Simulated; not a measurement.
Frontier orbitals of C3H7BOZn (`OB1C[CH2][Zn][CH2]1`).

```xyz
13

O    -0.8693   -1.5103    1.2226
B    -0.5370   -0.3331    0.6088
C    -0.2482   -0.4242   -0.9736
C     1.1619    0.0659   -1.4303
Zn    1.2981    1.2251    0.1597
C    -0.2755    1.0006    1.3724
H    -1.0481   -1.3914    2.1588
H    -0.4339   -1.4496   -1.3134
H    -1.0001    0.2105   -1.4633
H     1.8961   -0.7412   -1.4039
H     1.1712    0.5117   -2.4228
H    -0.8929    1.8384    1.0261
H    -0.2223    0.9974    2.4589
```

Charge 0, multiplicity 1. For Zn the d shell is correlated and the shells below it are frozen. Scalar relativity is left out up to krypton. The geometry is a stationary point of PBE0-D4/def2-TZVP. It is one conformer, not always the lowest. Basis def2-TZVPP, the Gaussian-basis code of the program.

A caution on the coupled-cluster cation, which keeps the state that its UHF reference found: spin contamination of the cation.

Task: Compute the vertical ionisation energy as the energy of the cation minus that of the neutral molecule, at each level. (An estimate is asked.)

Result: the program gave:
```csv
level,IE (eV),difference from CCSD(T)/def2-TZVPP
PBE-D4/def2-TZVPP,7.92,-0.28
r2SCAN-D4/def2-TZVPP,7.91,-0.29
PBE0-D4/def2-TZVPP,8.03,-0.17
B3LYP-D4/def2-TZVPP,8.08,-0.12
ωB97X-V/def2-TZVPP,8.20,0.00
ωB97M-V/def2-TZVPP,8.21,0.01
B2PLYP/def2-TZVPP,8.10,-0.10
HF/def2-TZVPP,7.06,-1.14
MP2/def2-TZVPP,8.53,0.33
CCSD/def2-TZVPP,8.15,-0.05
CCSD(T)/def2-TZVPP,8.20,0.00
HF/def2-QZVPP,7.06,-1.14
MP2/def2-QZVPP,8.62,0.42
```

B3LYP here is the variant with VWN-RPA as its local correlation; programs differ in this.

Wall-clock times of runs on this molecule (13 atoms): PBE-D4/def2-TZVPP single point, 4.8 s; r2SCAN-D4/def2-TZVPP single point, 7 s; PBE0-D4/def2-TZVPP single point, 7.5 s; B97M-V/def2-TZVPP single point, 10 s; wB97M-V/def2-TZVPP single point, 16 s; PBE0-D4/def2-TZVP vibrational analysis, 76 s. They ran on one NVIDIA H100 GPU, with 2 threads of AMD EPYC 7R13. The hosts and some GPUs were shared, and the program was a development build.
